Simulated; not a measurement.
Values are calculated unless marked as measured or tabulated.
All-electron atom: Cd3+ in [Kr] 4d9 (the NIST ground configuration).

Code: a radial shooting solver on a logarithmic mesh with Libxc functionals. Model: Dirac Kohn-Sham, PBE, spin-unpolarised, spherical densities, finite nucleus; open shells fill j = l - 1/2 first; Fermi nuclear charge, rms radius 4.6087 fm.

Energy parts (eV):
| part | energy |
|---|---|
| total | -152208.332 |
| kinetic | 159604.987 |
| electron-nucleus | -367695.560 |
| Hartree | 60063.072 |
| exchange-correlation | -4180.830 |

Orbitals (lengths in bohr, moments of r in powers of bohr; r(90%) holds 90 % of the orbital's charge):
orbital  occ.  eigenvalue (eV)  <1/r>  r(90%)      <r^4>  small-component weight
1s1/2       2        -26544.31  50.64  0.0546  4.065e-06                3.10e-02
2s1/2       2        -3970.510  11.69   0.203  0.0007161                6.51e-03
2p1/2       2        -3698.868  11.67   0.182  0.0004648                6.52e-03
2p3/2       4        -3506.405  10.94   0.189  0.0005392                6.25e-03
3s1/2       2        -769.3304  4.105   0.527    0.03299                1.85e-03
3p1/2       2        -660.4635  4.012   0.526    0.03245                1.79e-03
3p3/2       4        -626.0859  3.832   0.542    0.03650                1.72e-03
3d3/2       4        -433.4504  3.671   0.526    0.03240                1.60e-03
3d5/2       6        -426.4643  3.625   0.531    0.03363                1.58e-03
4s1/2       2        -141.3211  1.586    1.27      1.127                4.80e-04
4p1/2       2        -106.2674  1.468    1.37      1.536                4.23e-04
4p3/2       4        -100.3640  1.412    1.42      1.742                4.02e-04
4d3/2       4         -46.2534  1.119    1.85      5.050                2.67e-04
4d5/2       5         -45.4806  1.105    1.87      5.290                2.62e-04

The highest occupied level is 4d5/2 at -45.481 eV. The electron density at the nucleus is 1.595e+05 e/bohr^3.

Cost: the calculation behind this needed 0.13 s of wall time on one thread (processor not recorded).
